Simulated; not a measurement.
Reactions of AlClFH₃Si (`F[SiH2][AlH][Cl]`).

Computed with an electronic-structure code on PBE0-D4/def2-TZVP structures; ΔE is electronic, products minus reactants. CCSD(T)/CBS adds triple-zeta CCSD(T) − MP2 to the extrapolated MP2 energy (def2 sets, frozen cores). This one scheme is used for every species. Double bonds are as drawn, so ΔE can hold a change between cis and trans. Functionals use def2-TZVPP. Elements past krypton have def2 core potentials. For I, Se, Sn outer-core shells are correlated without core-valence functions, which leaves a few kJ/mol of doubt a bond. Scalar relativity is left out up to krypton. One conformer a species, not always the lowest. Close contacts that the SMILES don't draw, and that count in the energies: O···B 1.68 Å in `BCO`; Al···Cl 2.46 Å in `Cl[CH2][AlH][Cl]`.

```
                                                                       reaction  CCSD(T)/CBS(def2) (kJ/mol)
            `F[SiH2][AlH][Cl]` + `CC=C(C)C` → `[CH3][AlH][SiH2]F` + `CC(C)=CCl`                         183
   `F[SiH2][AlH][Cl]` + `C/N=C/N[SiH3]` → `F[SiH2][AlH][NH][SiH3]` + `C/N=C/Cl`                           ?
        `F[SiH2][AlH][Cl]` + `[CH3][SnH3]` → `F[SiH2][SnH3]` + `[CH3][AlH][Cl]`                         -47
      `F[SiH2][AlH][Cl]` + `O[SiH2][SeH]` → `O[SiH2][AlH][Cl]` + `F[SiH2][SeH]`                           ?
`F[SiH2][AlH][Cl]` + `N#C[CH2][AlH2]` → `F[SiH2][CH2][AlH2]` + `N#[C][AlH][Cl]`                           ?
                    `F[SiH2][AlH][Cl]` + `BCOC` → `BC[O][AlH][Cl]` + `C[SiH2]F`                        -241
            `F[SiH2][AlH][Cl]` + `N#CC(O)S` → `OC(S)[SiH2]F` + `N#[C][AlH][Cl]`                        -101
                         `F[SiH2][AlH][Cl]` + HCl → `[Cl][AlH][Cl]` + `F[SiH3]`                        -175
                      `F[SiH2][AlH][Cl]` + `BCO` → `BC[O][AlH][Cl]` + `F[SiH3]`                        -150
                  `F[SiH2][AlH][Cl]` + `ClCI` → `Cl[CH2][AlH][Cl]` + `F[SiH2]I`                        -161
```

Problem. Fill in the missing values. (Estimate.)

Solution. The program gave: `F[SiH2][AlH][Cl]` + `C/N=C/N[SiH3]` → `F[SiH2][AlH][NH][SiH3]` + `C/N=C/Cl`: +104.8 kJ/mol; `F[SiH2][AlH][Cl]` + `O[SiH2][SeH]` → `O[SiH2][AlH][Cl]` + `F[SiH2][SeH]`: -1.3 kJ/mol; `F[SiH2][AlH][Cl]` + `N#C[CH2][AlH2]` → `F[SiH2][CH2][AlH2]` + `N#[C][AlH][Cl]`: -102.7 kJ/mol.

Largest T1 diagnostic: 0.013, for `F[SiH2][SnH3]`.

Wall times of runs on species here (2 to 15 atoms): PBE0-D4/def2-TZVPP single point (28 runs), 0.2 to 4.3 s each on 2 to 4 threads; PBE0-D4/def2-TZVP relaxation (28 runs), 0.65 to 89 s each on 2 to 4 threads; CCSD(T)/def2-TZVPP single point (28 runs), 0.25 s to 13 min each on 2 to 4 threads, plus one NVIDIA H100 GPU for one of the runs; PBE0-D4/def2-TZVP vibrational analysis (23 runs), 1.5 s to 3.7 min each on 2 to 4 threads. They ran on various AMD EPYC, Arm Neoverse and Intel Xeon processors (where recorded). Some hosts and some GPUs were shared with other jobs. The program was a development build.
